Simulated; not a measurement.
The numbers below are computed, except where a source is named.
Species: the fluorine ion F5+. Configuration: [He] 2s2.

Code: a radial shooting solver on a logarithmic mesh with Libxc functionals. Model: scalar-relativistic Kohn-Sham, LDA (Slater exchange, Perdew-Wang correlation), spin-unpolarised, spherical densities, finite nucleus; Fermi nuclear charge, rms radius 2.8976 fm.

Energy parts (hartree):
part                      energy
total                  -87.49147
kinetic                 87.44144
electron-nucleus      -187.92039
Hartree                 19.20490
exchange-correlation    -6.21741

Orbitals (lengths in bohr, moments of r in powers of bohr; r(max) is where P^2 peaks):
| orbital | occ. | eigenvalue (hartree) | <r> | r(max) |
|---|---|---|---|---|
| 1s | 2 | -29.86674 | 0.1762 | 0.1148 |
| 2s | 2 | -5.27613 | 0.8064 | 0.6811 |
| 2p | 0 | -4.71276 | 0.7256 | 0.5679 |
| 3s | 0 | -1.92922 | 2.000 | 1.879 |
| 3d | 0 | -1.64513 | 1.747 | 1.472 |

The highest occupied level is 2s at -143.57 eV. Summed over all electrons, <r^2> = 1.608 bohr^2, which gives a Langevin (diamagnetic) susceptibility term of -1.27 x 10^-6 cm^3/mol. The electron density at the nucleus is 476.4 e/bohr^3 (large components only). The density falls to 0.001 e/bohr^3 at r = 1.92 bohr.

The run behind this took 0.76 s of wall time on one thread (processor not recorded).
